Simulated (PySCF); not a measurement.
C₄H₅, doublet (typed; the unrestricted solution is spin-contaminated), at a GFN2-xTB geometry. Base run: PySCF with CCSD/6-31G.

PySCF was given this input:
```python
from pyscf import gto, scf, cc

mol = gto.M(
    atom='''
C    -0.00321860   -0.72310986    0.74098122
C    -0.14926074    0.65486258    0.76135888
C     0.14871370   -0.77776372   -0.63542029
C     0.00323715    0.72727827   -0.74525266
H    -0.00656200   -1.47425761    1.51069329
H    -0.30703081    1.39951873    1.51456422
H     0.30636277   -1.54960601   -1.36076760
H     0.88393419    1.26012121   -1.10389175
H    -0.87353323    1.07662001   -1.29060109
''',
    basis='6-31g',
    spin=1,
    verbose=3,
)

mf = scf.UHF(mol)
mf.kernel()

mycc = cc.CCSD(mf)
mycc.kernel()
print('E(CCSD) = %.10f' % mycc.e_tot)
```

The base run was repeated with changes; each row names its change, and settings that it needs were set with it.

```tsv
change	ΔE vs base (kcal/mol)	MP2 correlation (Eh)	CC correlation without the perturbative part (Eh)	basis functions	core-seconds (rough)
base	0.000	-0.31487	-0.36600	46	10
frozen = 3	2.58	-0.31046	-0.36189	46	8
cc.diis_space = 10	0.000	-0.31487	-0.36600	46	10
density fitting = JK and correlation	0.051	-0.31477	-0.36598	46	20
method = cisd	29.13	-	-	46	5
frozen = 4	3.08	-0.30961	-0.36110	46	8
cart = on	0.000	-0.31487	-0.36600	46	10
cc.level_shift = 0.2	0.000	-0.31487	-0.36600	46	10
frozen = 5	28.70	-0.27534	-0.32027	46	6
cc.iterative_damping = 0.8	0.000	-0.31487	-0.36600	46	10
```

Open shells are given as the SCF converged; they aren't shown to be the lowest states, and a large step between rows can be another state.
